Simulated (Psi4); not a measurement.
I$_{3}$Sn, charge -2, doublet, at a GFN2-xTB geometry of the parent state (such geometries of metal compounds can be far from the true shape) (a state made from the parent by changing its charge; the spin is typed, not shown lowest) (core potentials on I, Sn) (a gas-phase anion, which may not be bound at this level).

Input for Psi4:
```
memory 2 GB

molecule mol {
-2 2
Sn   -0.011992   -0.009554    0.940128
I    -1.993565   -1.586267   -0.337265
I    -0.374094    2.527614   -0.274801
I     2.378972   -0.932333   -0.274846
}

set {
  basis def2-tzvp
  reference uks
}

energy('m06-2x')
print_variables()
```

Problem. Estimate the <S^2> that Psi4 with M06-2X/def2-TZVP returns for this input.

Solution. 0.755

Problem. What is the computed number of basis functions (M06-2X/def2-TZVP)?

Solution. 200

Problem. What is the computed nuclear repulsion energy (M06-2X/def2-TZVP)?

Solution. 532.2492 Eh

A gas-phase anion may not be bound at this level; its values then depend on the basis.

These values belong to the state on which the SCF converged, which isn't shown to be the lowest.
